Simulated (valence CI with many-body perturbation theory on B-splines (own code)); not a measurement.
Results of a calculation; reference values are marked as such.
## Level structure of Es LXXXVI

Method: valence CI with perturbative core correlation (CI+MBPT): four valence electrons over a frozen Dirac-Fock core [Ne], radial functions for each j: 9 s, 9 p, 8 d, 6 f, 3 g, 1 h, with the one-electron correlation potential Σ1, the two-electron term Σ2, the three-electron term Σ3, Breit, model QED; selected CI, second order for the rest, scaled by the run's own slope (own B-spline code, finite nucleus).

The last digits are not significant, and no measured levels were compared; by estimate large intervals hold to a few tenths of a per cent, small ones and those within an open d or f shell to about a per cent.

Levels 1 to 45 of 46, with energies above the lowest level, (3s^2 3p1/2^2) J=0. "Leading %" is the weight of the configuration and term that name the level; weights of strongly mixed levels are sums over their largest components and can fall short, so below about 35 % the name and the second component can differ from the true leading terms, or belong to a minority configuration. In the jj column 3d3/2^4 stands for four electrons in 3d with j = 3/2.

```csv
No.,Configuration,Term,J,E (eV),Leading %,Leading jj,Second component
1,3s2 3p2,3P,0,0.0,67,3s^2 3p1/2^2 (100 %),32 % 3s2 3p2 1S
2,3s2 3p2,3P,1,1509.0,100,3s^2 3p1/2 3p3/2 (100 %),
3,3s2 3p2,1D,2,1521.1,66,3s^2 3p1/2 3p3/2 (100 %),34 % 3s2 3p2 3P
4,3s 3p3,3P°,2,1787.6,48,3s 3p1/2^2 3p3/2 (97 %),23 % 3s 3p3 5S°
5,3s 3p3,1P°,1,1819.4,22,3s 3p1/2^2 3p3/2 (70 %),21 % 3s 3p3 3D°
6,3s2 3p 3d,3F°,2,1827.6,74,3s^2 3p1/2 3d3/2 (98 %),19 % 3s2 3p 3d 1D°
7,3s2 3p 3d,3D°,1,1904.0,36,3s^2 3p1/2 3d3/2 (70 %),23 % 3s2 3p 3d 1P°
8,3s 3p2 3d,3D,1,2113.5,48,3s 3p1/2^2 3d3/2 (100 %),34 % 3s 3p2 3d 5F
9,3s 3p2 3d,3D,2,2125.0,30,3s 3p1/2^2 3d3/2 (100 %),15 % 3s 3p2 3d 3F
10,3s2 3p 3d,3P°,2,2167.7,47,3s^2 3p1/2 3d5/2 (99 %),35 % 3s2 3p 3d 3D°
11,3s2 3p 3d,3F°,3,2171.4,47,3s^2 3p1/2 3d5/2 (100 %),31 % 3s2 3p 3d 1F°
12,3s 3p2 3d,3D,3,2447.1,39,3s 3p1/2^2 3d5/2 (100 %),16 % 3s 3p2 3d 5D
13,3s 3p2 3d,3D,2,2468.5,26,3s 3p1/2^2 3d5/2 (100 %),24 % 3s 3p2 3d 3F
14,3s2 3p2,3P,2,3042.5,65,3s^2 3p3/2^2 (99 %),34 % 3s2 3p2 1D
15,3s2 3p2,1S,0,3071.8,67,3s^2 3p3/2^2 (99 %),32 % 3s2 3p2 3P
16,3s 3p3,3D°,2,3278.6,49,3s 3p1/2 3p3/2^2 (94 %),44 % 3s 3p3 5S°
17,3s 3p3,3D°,3,3307.7,95,3s 3p1/2 3p3/2^2 (95 %),
18,3s 3p3,3P°,0,3318.7,77,3s 3p1/2 3p3/2^2 (77 %),22 % 3s2 3p 3d 3P°
19,3s 3p3,1D°,2,3336.5,45,3s 3p1/2 3p3/2^2 (59 %),20 % 3s2 3p 3d 3D°
20,3s 3p3,3P°,1,3341.3,24,3s 3p1/2 3p3/2^2 (68 %),19 % 3s2 3p 3d 3P°
21,3s 3p3,3P°,1,3363.5,34,3s 3p1/2 3p3/2^2 (99 %),26 % 3s 3p3 3S°
22,3s2 3p 3d,3F°,3,3392.3,49,3s^2 3p3/2 3d3/2 (95 %),38 % 3s2 3p 3d 1F°
23,3s2 3p 3d,3P°,0,3409.2,77,3s^2 3p3/2 3d3/2 (77 %),22 % 3s 3p3 3P°
24,3s2 3p 3d,3P°,1,3409.3,36,3s^2 3p3/2 3d3/2 (68 %),27 % 3s2 3p 3d 3D°
25,3s 3p3,1D°,2,3412.1,31,3s^2 3p3/2 3d3/2 (54 %),30 % 3s2 3p 3d 3D°
26,3s 3p2 3d,5F,2,3581.4,36,3s 3p1/2 3p3/2 3d3/2 (88 %),15 % 3s 3p2 3d 3F
27,3s 3p2 3d,5D,0,3588.3,77,3s 3p1/2 3p3/2 3d3/2 (97 %),14 % 3s 3p2 3d 3P
28,3s 3p2 3d,5D,1,3591.3,48,3s 3p1/2 3p3/2 3d3/2 (100 %),24 % 3s 3p2 3d 5F
29,3s 3p2 3d,5F,3,3599.8,40,3s 3p1/2 3p3/2 3d3/2 (99 %),36 % 3s 3p2 3d 3F
30,3p4,3P,2,3625.0,33,3p1/2^2 3p3/2^2 (50 %),17 % 3p4 1D
31,3s 3p2 3d,3G,4,3625.4,33,3s 3p1/2 3p3/2 3d3/2 (99 %),22 % 3s 3p2 3d 1G
32,3s 3p2 3d,3F,2,3643.0,49,3s 3p1/2 3p3/2 3d3/2 (83 %),11 % 3s2 3d2 3F
33,3p4,1S,0,3648.3,38,3p1/2^2 3p3/2^2 (57 %),20 % 3p4 3P
34,3s 3p2 3d,3D,3,3657.7,28,3s 3p1/2 3p3/2 3d3/2 (99 %),21 % 3s 3p2 3d 1F
35,3s 3p2 3d,3P,1,3665.1,26,3s 3p1/2 3p3/2 3d3/2 (99 %),19 % 3s 3p2 3d 5P
36,3s2 3p 3d,3F°,4,3668.1,99,3s^2 3p3/2 3d5/2 (99 %),
37,3s 3p2 3d,3G,3,3668.5,33,3s 3p1/2 3p3/2 3d3/2 (99 %),19 % 3s 3p2 3d 3F
38,3s 3p2 3d,3D,1,3670.4,46,3s 3p1/2 3p3/2 3d3/2 (99 %),13 % 3s 3p2 3d 5P
39,3s 3p2 3d,3D,2,3675.8,18,3s 3p1/2 3p3/2 3d3/2 (80 %),12 % 3s 3p2 3d 5P
40,3s2 3p 3d,1D°,2,3683.9,44,3s^2 3p3/2 3d5/2 (99 %),43 % 3s2 3p 3d 3P°
41,3s2 3d2,3F,2,3707.0,21,3s 3p1/2 3p3/2 3d3/2 (53 %),20 % 3s 3p2 3d 3F
42,3s2 3p 3d,3D°,3,3711.2,67,3s^2 3p3/2 3d5/2 (98 %),30 % 3s2 3p 3d 1F°
43,3s 3p2 3d,3D,1,3713.4,36,3s 3p1/2 3p3/2 3d3/2 (99 %),27 % 3s 3p2 3d 1P
44,3s2 3d2,3P,0,3718.3,24,3s^2 3d3/2^2 (36 %),21 % 3p4 1S
45,3s2 3p 3d,1P°,1,3728.0,61,3s^2 3p3/2 3d5/2 (98 %),27 % 3s2 3p 3d 3P°
```

The ionisation energy to 3s2 3p 2P°_1/2 of the next ion comes out as 13814 eV (NIST: 13810 ± 220 eV (theoretical)). All 46 levels together are meant to be complete up to 3770.5 eV.

The run behind this needed 24 s on one thread of Arm Neoverse V2. The host was shared with other jobs.
